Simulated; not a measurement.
Consider the ligand exchange at the Hf–N bond: `C[N](C)[Hf]([NH2])([NH2])[F]` + NH₃ → `[NH2][Hf]([NH2])([NH2])[F]` + dimethylamine.

Isolated molecules relaxed with PBE0-D4/def2-TZVP; ΔE leaves out vibrations. CBS: MP2 limit from def2 TZ/QZ plus the TZ coupled-cluster correction, frozen cores. This one scheme is used for every species. Functionals use def2-TZVPP. B3LYP here is the variant with VWN-RPA as its local correlation; programs differ in this. def2 core potentials past Kr. For Hf outer-core shells are correlated without core-valence functions, which leaves a few kJ/mol of doubt a bond. One conformer a species, not always the lowest.

`C[N](C)[Hf]([NH2])([NH2])[F]`:

```xyz
17

C     0.890   -0.728   -1.696
N    -0.039   -0.601   -0.596
C    -1.255   -1.341   -0.809
Hf    0.604    0.505    0.980
N    -0.699    0.238    2.527
N     0.488    2.449    0.369
F     2.406   -0.005    1.470
H     0.468   -0.339   -2.634
H     1.814   -0.168   -1.503
H     1.179   -1.775   -1.871
H    -1.791   -0.989   -1.702
H    -1.922   -1.233    0.049
H    -1.058   -2.414   -0.953
H    -0.653   -0.501    3.215
H    -1.417    0.891    2.805
H     0.916    3.235    0.838
H     0.069    2.776   -0.489
```

NH₃:

Cartesian coordinates in Å:
```
N 0.084 -0.209 0.170
H 0.070 -0.496 -0.801
H -0.850 0.110 0.398
H 0.696 0.595 0.233
```

`[NH2][Hf]([NH2])([NH2])[F]`:

```xyz
11

N     0.445   -0.922    1.609
Hf   -0.464   -0.255   -0.088
N    -0.742    1.753    0.120
N     0.843   -0.531   -1.626
F    -2.133   -1.171   -0.404
H     0.830   -0.336    2.336
H     0.500   -1.886    1.908
H    -0.203    2.469   -0.344
H    -1.497    2.193    0.627
H     0.606   -0.522   -2.609
H     1.813   -0.793   -1.529
```

`CNC`:

```xyz
10

C    -0.974    0.707   -0.105
N     0.242    0.152   -0.650
C     0.988   -0.619    0.318
H    -1.529    1.231   -0.886
H    -0.725    1.440    0.669
H    -1.644   -0.041    0.354
H     0.027   -0.424   -1.454
H     1.343    0.043    1.114
H     1.866   -1.064   -0.156
H     0.405   -1.425    0.795
```

```
         level  ΔE (kJ/mol)
         B3LYP         -5.6
MP2/def2-QZVPP         10.6
```

(1) What does CCSD(T)/CBS give? (Best estimate.)

Largest T1 diagnostic among the species: 0.015.

Results:

(1) The program gave: +5.7 kJ/mol. The listed levels differ from it by -11.3, 4.9 kJ/mol.

Leaving LDA and LC-ωPBE aside and taking each functional with its dispersion term where it has one, the values, not all of them listed here, spread over 6.8 kJ/mol, from CAM-B3LYP-D4 to revPBE-D4. LDA lies +6.0 kJ/mol from PBE without D4. In def2-TZVPP, CCSD(T) changes the Hartree–Fock value by +24.0 kJ/mol (the triples alone add +4.4 kJ/mol) and MP2 changes it by +27.4 kJ/mol.

CCSD(T)/CBS has its own doubt, a few kJ/mol and more with outer-core shells, so smaller differences from it don't rank the levels.

Wall times of runs on species here (4 to 17 atoms): revPBE-D4/def2-TZVPP single point (4 runs), 0.56 to 3.2 s each on 2 to 4 threads, plus one NVIDIA H100 GPU for one of the runs; PBE0-D4/def2-TZVPP single point (4 runs), 0.46 to 3 s each on 2 to 4 threads, plus one NVIDIA H100 GPU for one of the runs; CAM-B3LYP-D4/def2-TZVPP single point (4 runs), 0.56 to 5.5 s each on 2 to 4 threads, plus one NVIDIA H100 GPU for one of the runs; CCSD(T)/def2-QZVPP single point, 10 s on 2 threads; PBE0-D4/def2-TZVP relaxation (4 runs), 2.4 to 47 s each on 2 to 4 threads, plus one NVIDIA H100 GPU for one of the runs; PBE0-D4/def2-TZVP vibrational analysis (3 runs), 7.5 s to 2.4 min each on 2 to 4 threads. They ran on AMD EPYC 7R13 or Arm Neoverse V2 (where recorded). Some hosts and some GPUs were shared, and the program was a development build.
